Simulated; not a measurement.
The numbers below are computed, except where a source is named.
Es LXVII, 33 electrons, occupied as [Ar] 3d10 4s2 4p3. Level of theory: Dirac Kohn-Sham, relativistic LDA (MacDonald-Vosko exchange, VWN5 correlation), spin-unpolarised, spherical densities, finite nucleus; open shells fill j = l - 1/2 first; Fermi nuclear charge, rms radius 5.85 fm (estimated from 0.836 A^(1/3) + 0.57 fm) (a radial shooting solver on a logarithmic mesh with Libxc functionals).

Radial electron density D(r) = 4 pi r^2 rho(r):

| r (bohr) | D(r) (e/bohr) |
|---|---|
| 0.000647 | 19.70 |
| 0.000816 | 26.48 |
| 0.001037 | 35.54 |
| 0.001308 | 46.63 |
| 0.001663 | 60.79 |
| 0.002114 | 77.69 |
| 0.002666 | 96.19 |
| 0.003389 | 116.4 |
| 0.004274 | 135.1 |
| 0.005434 | 150.6 |
| 0.006853 | 158.9 |
| 0.008711 | 158.6 |
| 0.01107 | 150.4 |
| 0.01397 | 140.7 |
| 0.01775 | 138.4 |
| 0.02239 | 150.7 |
| 0.02846 | 174.0 |
| 0.03618 | 189.4 |
| 0.04563 | 179.6 |
| 0.05801 | 153.4 |
| 0.07316 | 145.2 |
| 0.093 | 164.1 |
| 0.1182 | 165.2 |
| 0.1491 | 119.6 |
| 0.1895 | 65.44 |
| 0.239 | 40.75 |
| 0.3039 | 23.83 |
| 0.3832 | 7.875 |
| 0.4872 | 1.012 |
| 0.6193 | 0.04198 |
| 0.781 | 0.0005238 |

D(r) has 3 maxima, at r = 0.00766, 0.0374, 0.107 bohr, and minima at 0.0165, 0.0692 bohr, inside which lie 2.14, 10.84 electrons.

Run time: the run behind this took 0.09 s of wall time on one thread (processor not recorded).
